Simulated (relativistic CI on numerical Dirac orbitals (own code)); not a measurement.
Line list: Electric-dipole lines, Og XCV

Method of calculation: Dirac-Coulomb-Breit CI, KLI orbitals optimised for each configuration, a model potential for QED, unscaled Slater integrals (own radial code, finite nucleus).

CI space (outside the closed core [Ne]): 3s2 3p6 3d6, 3s2 3p5 3d7, 3s2 3p4 3d8, 3s 3p6 3d7, 3p6 3d8, 3s2 3p6 3d5 4s, 3s 3p5 3d8, 3s2 3p6 3d5 4p, 3s2 3p6 3d5 4d, 3s2 3p4 3d7 4s, 3s2 3p5 3d6 4s, 3s2 3p6 3d4 4s2, 3s2 3p6 3d5 4f, 3s2 3p5 3d5 4s2, 3s2 3p6 3d5 5s, 3s 3p6 3d6 4s. Levels of other configurations are missing.

| λ vac (Å) | Lower | Upper | A (s⁻¹) | log gf | S velocity/length |
| --- | --- | --- | --- | --- | --- |
| 2.2960 | 3s2 3p6 3d6 3P_2 [2] | 3s2 3p6 3d5 4p 3D°_3 [193] | 1.16e+14 | -0.19 | 0.94 |
| 2.2969 | 3s2 3p6 3d6 3F_4 [1] | 3s2 3p6 3d5 4p 3F°_4 [188] | 1.00e+14 | -0.15 | 0.95 |
| 2.2976 | 3s2 3p6 3d6 3F_4 [1] | 3s2 3p6 3d5 4p 3G°_5 [187] | 6.29e+13 | -0.26 | 0.94 |
| 2.3035 | 3s2 3p6 3d6 3F_4 [1] | 3s2 3p6 3d5 4p 3G°_5 [182] | 7.44e+13 | -0.19 | 0.95 |
| 2.7432 | 3s2 3p6 3d6 3D_3 [10] | 3s2 3p5 3d7 3D°_2 [158] | 2.16e+14 | 0.09 | 0.96 |
| 2.7435 | 3s2 3p6 3d6 3H_6 [6] | 3s2 3p5 3d7 3G°_5 [156] | 3.01e+14 | 0.57 | 0.95 |
| 2.7452 | 3s2 3p6 3d6 3G_5 [7] | 3s2 3p5 3d7 3G°_5 [156] | 1.38e+14 | 0.24 | 0.98 |
| 2.7480 | 3s2 3p6 3d6 5D_4 [4] | 3s2 3p5 3d7 3F°_4 [155] | 1.52e+14 | 0.19 | 0.98 |
| 2.7482 | 3s2 3p6 3d6 1G_4 [12] | 3s2 3p5 3d7 3F°_3 [162] | 2.88e+14 | 0.36 | 0.96 |
| 2.7493 | 3s2 3p6 3d6 5D_3 [5] | 3s2 3p5 3d7 3F°_4 [155] | 1.28e+14 | 0.12 | 1.00 |
| 2.7547 | 3s2 3p6 3d6 3G_5 [7] | 3s2 3p5 3d7 3F°_4 [155] | 1.21e+14 | 0.09 | 0.95 |
| 2.8460 | 3s2 3p5 3d7 3G°_5 [18] | 3s 3p6 3d7 3F_4 [199] | 1.36e+14 | 0.17 | 0.97 |
| 2.8631 | 3s2 3p5 3d7 5G°_6 [16] | 3s 3p6 3d7 5F_5 [197] | 3.26e+14 | 0.64 | 0.97 |
| 2.8634 | 3s2 3p5 3d7 3F°_4 [31] | 3s 3p6 3d7 3D_3 [200] | 3.22e+14 | 0.44 | 0.99 |
| 2.8758 | 3s2 3p5 3d7 3G°_5 [18] | 3s 3p6 3d7 5F_5 [197] | 1.57e+14 | 0.33 | 1.02 |
| 9.2239 | 3s2 3p6 3d6 3P_2 [2] | 3s2 3p5 3d7 3P°_1 [40] | 1.25e+13 | -0.32 | 0.92 |
| 9.2959 | 3s2 3p6 3d6 5D_3 [5] | 3s2 3p5 3d7 3D°_2 [68] | 9.85e+12 | -0.20 | 0.87 |
| 9.3010 | 3s2 3p6 3d6 3F_4 [1] | 3s2 3p5 3d7 3D°_3 [37] | 1.83e+13 | 0.22 | 0.83 |
| 9.3117 | 3s2 3p6 3d6 5D_4 [4] | 3s2 3p5 3d7 3G°_3 [65] | 1.11e+13 | 0.00 | 0.84 |
| 9.3181 | 3s2 3p6 3d6 3H_6 [6] | 3s2 3p5 3d7 3G°_5 [69] | 1.65e+13 | 0.37 | 0.81 |
| 9.3252 | 3s2 3p6 3d6 3G_5 [7] | 3s2 3p5 3d7 3F°_4 [70] | 1.60e+13 | 0.27 | 0.82 |
| 9.4496 | 3s2 3p6 3d6 1I_6 [25] | 3s2 3p5 3d7 1H°_5 [99] | 1.53e+13 | 0.35 | 0.81 |
| 9.4633 | 3s2 3p6 3d6 1G_4 [12] | 3s2 3p5 3d7 3F°_3 [77] | 1.22e+13 | 0.06 | 0.84 |
| 9.4765 | 3s2 3p6 3d6 3F_4 [1] | 3s2 3p5 3d7 3F°_4 [35] | 1.51e+13 | 0.26 | 0.92 |
| 9.6249 | 3s2 3p6 3d6 5D_3 [5] | 3s2 3p5 3d7 3D°_3 [55] | 8.65e+12 | -0.08 | 0.88 |
| 9.6568 | 3s2 3p6 3d6 3H_6 [6] | 3s2 3p5 3d7 3H°_6 [59] | 9.15e+12 | 0.22 | 0.87 |
| 9.6670 | 3s2 3p6 3d6 5D_4 [4] | 3s2 3p5 3d7 3F°_4 [53] | 5.93e+12 | -0.13 | 0.90 |
| 9.6697 | 3s2 3p6 3d6 3P_2 [2] | 3s2 3p5 3d7 3P°_2 [33] | 8.01e+12 | -0.25 | 0.85 |
| 9.7417 | 3s2 3p6 3d6 3G_5 [7] | 3s2 3p5 3d7 3H°_5 [54] | 5.30e+12 | -0.08 | 0.91 |
| 9.9688 | 3s2 3p6 3d6 3F_4 [1] | 3s2 3p5 3d7 3G°_5 [18] | 2.74e+12 | -0.35 | 0.96 |

Terms are leading LS components. Brackets give the number of a level in order of energy, since labels repeat. The list gives strong lines, with weight on those to low levels, among the lowest 200 of 2758 levels, so that lines to higher ones, which can be the strongest, are missing. Levels whose partners in the same complex of configurations lie outside the list can be far off, and so can their lines. Rates are taken at the computed energies, electric ones in the length gauge. A velocity-to-length ratio far from 1 marks an uncertain rate.

At this charge energies of transitions that change n are usually good to better than 1 %, and those within a shell (Δn = 0) to a few per cent.

LS names give the leading component of a level, which can be under half, so a name can repeat, a term be missing and a line seem to break the LS rules.

Timing: the run behind this took 2.7 s (wall time) on one thread (processor not recorded).
